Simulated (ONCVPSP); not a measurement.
Bk (Z = 97): one change to an ONCV potential, before and after

ONCVPSP 4.0.1 input, shortened (lines: element, Z, core and valence counts, functional; n l f; lmax; l rc ep ncon nbas qcut; lloc lpopt rc5 dvloc0; l nproj debl; icmod fcfact rcfact), PBE, scalar-relativistic:

```
  Bk 97.00   13    5        4      upf
    1    0    2.00
    2    0    2.00
    2    1    6.00
    3    0    2.00
    3    1    6.00
    3    2   10.00
    4    0    2.00
    4    1    6.00
    4    2   10.00
    4    3   14.00
    5    0    2.00
    5    1    6.00
    5    2   10.00
    5    3    9.00
    6    0    2.00
    6    1    6.00
    6    2    1.00
    7    0    1.00
    3
    0    1.85    0.00    3    6    6.50
    1    2.70    0.00    4    8    6.00
    2    3.05    0.00    4    7    2.90
    3    1.05    0.00    5   10   11.50
    4    1    1.05    0.00
    0    2    3.40
    1    2    3.40
    2    3    3.30
    3    1    1.60
    1    0.75    0.00
```

Change: d: rc 2.56.

Cutoffs: the cutoffs (Ha) at which the residual kinetic energy of the hardest occupied pseudo-wave falls to 1 and 0.1 mHa per electron; they do not see the model core or the augmentation charge, which bear on the density cutoff. Errors are all-electron minus pseudo energies relative to the spin-unpolarised reference configuration.

How do hardness, ghosts and transferability respond?

The potential gets neither clearly harder nor softer (103 Ha and 347 Ha → 103 Ha and 347 Ha); both files keep a bound ghost (s); of the 3 tests that both files solve, the error grows in 2 and shrinks in 1 by more than 15 % and 0.3 meV (median size 3.2 → 4.7 meV).

| quantity | base | changed |
| --- | --- | --- |
| cutoff, loose | 103 Ha | 103 Ha |
| cutoff, tight | 347 Ha | 347 Ha |
| loose cutoff by channel | s 15 Ha, p 5.7 Ha, d 5.5 Ha, f 103 Ha | s 15 Ha, p 5.7 Ha, d 5.6 Ha, f 103 Ha |
| bound ghosts | s | s |
| GHOST(+) flags under 300 eV | p at 39.3 eV, d at 252.5 eV | p at 39.3 eV, d at 241.2 eV |
| tests with a reliable result | 3 of 4 | 3 of 4 |
| error for 5f9 6s2 6p6 6d0 7s2, meV [ΔE -3.04 eV] | +3.1 | +1.6 |
| error for 5f9 6s2 6p6 6d0 7s1, meV [ΔE 3.48 eV] | -3.2 | -4.7 |
| error for 5f8 6s2 6p6 6d1 7s2, meV [ΔE 1.17 eV] | +45 | +53 |
| s: phases at 1.88 bohr within 0.05 rad from the reference energy up to (Ha; the scan ends near 5) | to the end of the scan | to the end of the scan |
| p: phases at 2.74 bohr within 0.05 rad from the reference energy up to (Ha; the scan ends near 5) | n/a | n/a |
| f: phases at 1.07 bohr within 0.05 rad from the reference energy up to (Ha; the scan ends near 5) | to the end of the scan | to the end of the scan |
| rms error of d²Exc/dni dnj with the model core, mHa | 0.63 | 0.64 |

 A true bound ghost makes a file unfit for plane-wave use even where its test errors are small: the radial tests pick states by their node count and pass the ghost by.

Of two timed runs behind this, the shorter took 8.3 s of wall time and the longer 8.9 s, on one thread (processor not recorded).
